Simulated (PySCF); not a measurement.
By single points with PBE-D3(BJ)/def2-SVP, the state of multiplicity 3 lies within 0.02 eV of this one, so their order isn't settled. The geometry has D4d symmetry (within 0.05 Å) and had no frequency check at the DFT level, so a distortion to lower symmetry isn't ruled out.

Cartesian coordinates (Å):
```xyz
17

Mg    -0.0003    -0.0001     0.0000
C      1.9210     0.0010     1.3269
O      2.8060     0.0020     2.0436
C      0.0011     1.9195     1.3272
O      0.0020     2.8041     2.0446
C     -1.9174    -0.0003     1.3312
O     -2.8008     0.0001     2.0501
C      0.0016    -1.9196     1.3298
O      0.0022    -2.8025     2.0492
C      1.3552     1.3569    -1.3308
O      1.9798     1.9817    -2.0495
C     -1.3591     1.3568    -1.3277
O     -1.9856     1.9819    -2.0445
C     -1.3584    -1.3580    -1.3272
O     -1.9842    -1.9829    -2.0448
C      1.3562    -1.3578    -1.3297
O      1.9808    -1.9828    -2.0482
```
Charge 0, spin multiplicity 1.

Problem. Predict the HOMO–LUMO gap, HOMO, charge on the central atom (meta-Löwdin), charge on the central atom (Mulliken), dipole moment, total energy and LUMO from PySCF with PBE-D3(BJ)/def2-SVP // PBE0-D3(BJ)/def2-SVP.

Solution. 
```
Quantity                                         Result
----------------------------------------  -------------
HOMO–LUMO gap                                   0.38 eV
HOMO                                           -3.69 eV
charge on the central atom (meta-Löwdin)         1.30 e
charge on the central atom (Mulliken)           -0.71 e
dipole moment                                    0.00 D
total energy                              -1104.7873 Ha
LUMO                                           -3.31 eV
```
